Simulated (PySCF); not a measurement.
Species: C5H10ClNSi2.
Cartesian coordinates in Å at the GFN2-xTB level; atoms count from 1:
```xyz
19
C5H10ClNSi2 angstrom
N      3.568   -1.938   -1.389
C      2.775   -1.340   -0.818
Si     1.495   -0.353    0.124
C     -0.018   -1.467    0.411
C     -1.194   -0.735    1.059
C     -1.798    0.374    0.208
Cl    -2.361   -0.298   -1.364
Si    -0.651    1.853   -0.203
C      0.945    1.130   -0.927
H      2.135    0.050    1.385
H      0.251   -2.311    1.048
H     -0.354   -1.893   -0.536
H     -0.878   -0.282    2.003
H     -1.974   -1.467    1.293
H     -2.708    0.727    0.697
H     -1.354    2.730   -1.138
H     -0.372    2.537    1.067
H      0.764    0.803   -1.951
H      1.719    1.892   -0.977
```

NICS is the negative of the GIAO shielding at a point without a nucleus: at the ring centre (0) and 1 Å above and below it (1); zz is the component along the ring normal. Level: GIAO PBE0/pcSseg-1 (PySCF, non-relativistic, gas phase) on the GFN2-xTB geometry, one conformer.

Ring bond lengths (Å), with Mayer bond orders in brackets: Si3–C4 1.900 (0.93), C4–C5 1.529 (1.04), C5–C6 1.522 (1.00), C6–Si8 1.916 (0.81), Si8–C9 1.896 (0.92), C9–Si3 1.899 (0.93).

**Question.** What do the NICS probes read (ppm)?

**Answer.** 
| ring | type | NICS(0) | NICS(1), two faces | NICS(1)zz, two faces | rms pucker (Å) | centre to ring atoms, mean (Å) |
| --- | --- | --- | --- | --- | --- | --- |
| Si3–C4–C5–C6–Si8–C9 | 6-membered ring with 2 Si; formal bonds all single | -2.2 | -2.4 / -2.0 | 4.7 / 2.0 | 0.26 | 1.71 |

**Question.** What can be read from them?

**Answer.** 
- Si3–C4–C5–C6–Si8–C9: mean NICS(1)zz 3.4 ppm, deshielded. Si3, C4, C5, C6, Si8, C9 have four or more neighbours, and the NICS criterion for π rings isn't applied.

**Question.** How shielded are the nuclei of the rings and their hydrogens (means over atoms taken as equivalent)?

**Answer.** 
```csv
atoms,environment,σ isotropic (ppm),"principal values of the symmetric part, first atom (ppm)"
Si3,SiH silicon,396.5,"367.1, 386.6, 435.8"
C4,sp3 carbon bound to silicon,177.6,"168.7, 177.6, 186.7"
C5,ring CH2 carbon,155.1,"146.1, 149.7, 169.4"
C6,sp3 C–Cl carbon,137.7,"105.7, 132.6, 174.8"
Si8,SiH2 silicon,389.0,"364.6, 385.9, 416.5"
C9,sp3 carbon bound to silicon,198.0,"192.2, 195.4, 206.3"
H10,Si–H hydrogen,27.17,"23.9, 25.1, 32.5"
H11,methylene hydrogen,30.79,"25.0, 28.7, 38.7"
H12,methylene hydrogen,29.80,"25.1, 30.7, 33.6"
H13,methylene hydrogen,29.85,"26.0, 27.8, 35.7"
H14,methylene hydrogen,29.19,"23.2, 27.7, 36.7"
H15,methine hydrogen,28.00,"22.7, 26.8, 34.5"
H16,Si–H hydrogen,27.25,"23.2, 25.1, 33.4"
H17,Si–H hydrogen,27.30,"24.1, 24.7, 33.0"
```

The list is cut; further classes of hydrogen are left out.

Hardware: an Arm Neoverse N1 with one thread (shared host). Cost: 92 s wall, 1.1 GiB resident at most. This is the whole shielding run at PBE0/pcSseg-1, SCF included.
